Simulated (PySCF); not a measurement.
BBr2, charge +1, singlet, geometry from GFN2-xTB (a state made from the parent by changing its charge); CASSCF(4,6)+NEVPT2/6-31G (PySCF).

PySCF was given this input:
```python
from pyscf import gto, scf, mcscf, mrpt
import numpy

mol = gto.M(
    atom='''
Br   -0.00000000   -0.00000000   -1.74085431
B     0.00000000    0.00000000    0.00000000
Br    0.00000000    0.00000000    1.74085431
''',
    basis='6-31g',
    charge=1,
    verbose=4,
)

mf = scf.RHF(mol)
mf.kernel()
mc = mcscf.CASSCF(mf, 6, 4)
mc.fix_spin_(ss=0.0)
mc.kernel()
occ = numpy.linalg.eigvalsh(mc.fcisolver.make_rdm1(mc.ci, mc.ncas, mc.nelecas))[::-1]
ss = mc.fcisolver.spin_square(mc.ci, mc.ncas, mc.nelecas)[0]
print('natural occupations', occ.round(4), ' <S^2>', round(ss, 4))
e2 = mrpt.NEVPT(mc).kernel()
print('E(NEVPT2) = %.10f' % (mc.e_tot + e2))
```

Output, abridged:

```
PySCF version 2.14.0

[INPUT] verbose = 4
[INPUT] num. atoms = 3
[INPUT] num. electrons = 74
[INPUT] charge = 1
[INPUT] spin (= nelec alpha-beta = 2S) = 0
[INPUT] symmetry False subgroup None
[INPUT] Mole.unit = angstrom
[INPUT] Symbol           X                Y                Z      unit          X                Y                Z       unit  Magmom
[...]
nuclear repulsion = 292.5765025739
number of shells = 27
number of NR pGTOs = 202
number of NR cGTOs = 63
basis = 6-31g
ecp = {}

******** <class 'pyscf.scf.hf.RHF'> ********
method = RHF
initial guess = minao
damping factor = 0
level_shift factor = 0
DIIS = <class 'pyscf.scf.diis.CDIIS'>
diis_start_cycle = 1
diis_space = 8
diis_damp = 0
SCF conv_tol = 1e-09
SCF conv_tol_grad = None
SCF max_cycles = 50
direct_scf = True
direct_scf_tol = 1e-13
Set gradient conv threshold to 3.16228e-05
Initial guess from minao.
init E= -5167.35945289615
[...]
cycle= 1 E= -5168.36520766476  delta_E= -1.01  |g|= 0.538  |ddm|= 1.97
[...]
cycle= 2 E= -5168.45045484779  delta_E= -0.0852  |g|= 0.324  |ddm|= 1.38
[...]
cycle= 3 E= -5168.48212922235  delta_E= -0.0317  |g|= 0.0407  |ddm|= 0.395
[...]
cycle= 4 E= -5168.48260034335  delta_E= -0.000471  |g|= 0.012  |ddm|= 0.121
[...]
cycle= 5 E= -5168.48263033147  delta_E= -3e-05  |g|= 0.00213  |ddm|= 0.0231
[...]
cycle= 6 E= -5168.48263323175  delta_E= -2.9e-06  |g|= 0.000345  |ddm|= 0.00794
[...]
cycle= 7 E= -5168.48263328176  delta_E= -5e-08  |g|= 5.75e-05  |ddm|= 0.000679
[...]
cycle= 8 E= -5168.48263328474  delta_E= -2.99e-09  |g|= 1.26e-05  |ddm|= 0.00019
[...]
cycle= 9 E= -5168.48263328488  delta_E= -1.38e-10  |g|= 8.46e-07  |ddm|= 7.12e-05
[...]
Extra cycle  E= -5168.48263328487  delta_E= 1.09e-11  |g|= 2.44e-07  |ddm|= 3.14e-06
converged SCF energy = -5168.48263328487

******** <class 'pyscf.mcscf.mc1step.CASSCF'> ********
CAS (2e+2e, 6o), ncore = 35, nvir = 22
max_cycle_macro = 50
max_cycle_micro = 4
conv_tol = 1e-07
conv_tol_grad = None
orbital rotation max_stepsize = 0.02
orbital rotation threshold for CI restart = 0.01
augmented hessian ah_max_cycle = 30
augmented hessian ah_conv_tol = 1e-12
augmented hessian ah_linear dependence = 1e-14
augmented hessian ah_level shift = 1e-08
augmented hessian ah_start_tol = 2.5
augmented hessian ah_start_cycle = 3
augmented hessian ah_grad_trust_region = 3
kf_trust_region = 3
kf_interval = 4
ci_response_space = 4
ci_grad_trust_region = 3
with_dep4 0
natorb = False
canonicalization = True
sorting_mo_energy = False
ao2mo_level = 2
[...]
CASCI E = -5168.49164087447  S^2 = 0.0000000
CASSCF energy = -5168.49599281426
CASCI E = -5168.49599281426  E(CI) = -4.43845154227711  S^2 = 0.0000000
[...]
2 Br 4dxz       -0.00190  -0.00197  -0.01303   0.01294   0.00000
2 Br 4dx2-y2     0.00000   0.00000   0.00000  -0.00000  -0.00000
               #6
0 Br 1s          0.00010
0 Br 2s         -0.00018
0 Br 3s          0.01469
0 Br 4s          0.12248
0 Br 5s         -0.41850
0 Br 2px         0.00000
0 Br 2py        -0.00000
0 Br 2pz        -0.00052
0 Br 3px        -0.00000
0 Br 3py         0.00000
0 Br 3pz         0.00377
0 Br 4px        -0.00000
0 Br 4py         0.00000
0 Br 4pz        -0.37338
0 Br 5px        -0.00000
0 Br 5py         0.00000
0 Br 5pz        -0.12523
0 Br 3dxy        0.00000
0 Br 3dyz        0.00000
0 Br 3dz^2      -0.01072
0 Br 3dxz       -0.00000
0 Br 3dx2-y2     0.00000
0 Br 4dxy        0.00000
0 Br 4dyz       -0.00000
0 Br 4dz^2       0.08106
0 Br 4dxz        0.00000
0 Br 4dx2-y2     0.00000
1 B 1s          -0.00416
1 B 2s           0.53255
1 B 3s          -0.11668
1 B 2px          0.00000
1 B 2py         -0.00000
1 B 2pz         -0.00000
1 B 3px         -0.00000
1 B 3py          0.00000
1 B 3pz          0.00040
2 Br 1s          0.00010
2 Br 2s         -0.00017
2 Br 3s          0.01467
2 Br 4s          0.12242
2 Br 5s         -0.41703
2 Br 2px        -0.00000
2 Br 2py         0.00000
2 Br 2pz         0.00052
2 Br 3px         0.00000
2 Br 3py        -0.00000
2 Br 3pz        -0.00376
2 Br 4px         0.00000
2 Br 4py        -0.00000
2 Br 4pz         0.37309
2 Br 5px         0.00000
2 Br 5py        -0.00000
2 Br 5pz         0.12496
2 Br 3dxy       -0.00000
2 Br 3dyz        0.00000
2 Br 3dz^2      -0.01070
2 Br 3dxz       -0.00000
2 Br 3dx2-y2    -0.00000
2 Br 4dxy       -0.00000
2 Br 4dyz       -0.00000
2 Br 4dz^2       0.08093
2 Br 4dxz        0.00000
2 Br 4dx2-y2    -0.00000
<CAS-nat-orb|mo-hf>  36     37       0.95846176
<CAS-nat-orb|mo-hf>  37     36       0.95846176
<CAS-nat-orb|mo-hf>  38     38       0.92486046
<CAS-nat-orb|mo-hf>  39     39       0.92486046
<CAS-nat-orb|mo-hf>  40     41       0.68181710
<CAS-nat-orb|mo-hf>  40     43      -0.72034267
<CAS-nat-orb|mo-hf>  41     40       0.74179763
<CAS-nat-orb|mo-hf>  41     42      -0.53847015
Sr    (-1)',   E = -0.00007769312562
Si    (+1)',   E = -0.00810096256044
Sijrs (0)  ,   E = -0.31848675860719
Sijr  (+1) ,   E = -0.05025219206382
Srsi  (-1) ,   E = -0.01272473617178
Srs   (-2) ,   E = -0.00244791994635
Sij   (+2) ,   E = -0.02380495211288
Sir   (0)' ,   E = -0.01782254084569
Nevpt2 Energy = -0.433717755433760
E(NEVPT2) = -5168.9297105697
```
